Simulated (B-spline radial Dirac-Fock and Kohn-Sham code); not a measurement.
# How the binding energies of Ra⁸⁶⁺ add up

System: Ra⁸⁶⁺ in the configuration 1s2; nuclear rms radius 5.7211 fm (A = 226).

The run's input, task.json:

```json
{"items": [{
  "Z": 88,
  "q": 86,
  "cfg": [[1, 0, 2]],
  "A": 226,
  "rrms": 5.7211,
  "do": ["binding"]
}]}
```

Command: `python xray_run.py task.json out`

These are calculated numbers from a radial B-spline solver; the model is Dirac-Fock ΔSCF + Breit + QED. Electron correlation is not included. Energies are counted from the vacuum level.

All terms are in eV, carry their sign (relaxation lowers the binding energy) and add up to the binding energy; ⟨r⟩ is the mean radius of the orbital in the initial state.

| subshell | −ε (Koopmans) | relaxation | Breit | self-energy | vacuum polarisation | binding energy | ⟨r⟩ (bohr) |
| --- | --- | --- | --- | --- | --- | --- | --- |
| K (1s) | 117355.9 | -2.36 | -283.23 | -292.22 | 68.33 | 116846.5 | 0.014 |

For the deepest level, K (1s), the Breit terms make up -0.242 % of the binding energy, QED -0.192 % and orbital relaxation -0.002 %.

Going to the tabulated ground configuration of the next ion removes an electron from K (1s), computed at 116846.5 eV. NIST lists 116853.5 ± 0.5 eV as the ionisation energy of this species (theoretical), +7.04 eV from the computed value.
